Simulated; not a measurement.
Isoelectronic series with 78 electrons, each ion in its NIST ground configuration. All-electron calculation, scalar-relativistic Kohn-Sham, PBE, spin-polarised, spherical densities, point nucleus. Program: a radial shooting solver on a logarithmic mesh with Libxc functionals. Total energies (hartree) and orbital eigenvalues (eV):

ion     configuration  E (hartree)         5d         5p         5s         4f
Np15+  [Xe] 4f14 5d10  -28706.8139  -347.4007  -464.7026  -575.8766  -653.1724
Cf20+  [Xe] 4f14 5d10  -32820.3661  -528.0815  -672.5385  -818.7353  -946.0205
Lr25+  [Xe] 4f14 5d10  -37323.7516  -738.7266  -913.1933  -1104.289  -1283.181
Hs30+  [Xe] 4f14 5d10  -42261.6196  -978.9303  -1186.788  -1436.025  -1663.800

Cost: 4 timed runs behind this took 0.41 to 0.43 s of wall time each, on one thread (processor not recorded).
